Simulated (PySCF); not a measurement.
Cl₃Sc, triplet, geometry from GFN2-xTB (such geometries of metal compounds can be far from the true shape) (the triplet is an excited state: with Sc(III) being d⁰, the ground state is a closed-shell singlet).

PySCF was given this input:
```python
from pyscf import gto, scf, dft

mol = gto.M(
    atom='''
Sc   -0.30552139   -0.02338124    0.21340739
Cl    1.77321599   -0.12643045   -0.81540043
Cl   -0.59284853   -1.15055849    2.19835470
Cl   -0.80295868    1.30587166   -1.64657517
''',
    basis='3-21g',
    spin=2,
    verbose=4,
)

mf = dft.UKS(mol)
mf.xc = 'pbe0'
mf.disp = 'd3bjm'
mf.kernel()
```

Q: What does this run give for the number of basis functions, dipole moment, nuclear repulsion energy, total energy?

A: 
```yaml
number_of_basis_functions: 66
dipole_moment: 1.87 D
nuclear_repulsion_energy: 366.2096 Eh
total_energy: -2130.4160 Eh
```

These values belong to the state on which the SCF converged, a triplet above the singlet ground state, which isn't shown to be the lowest triplet either.
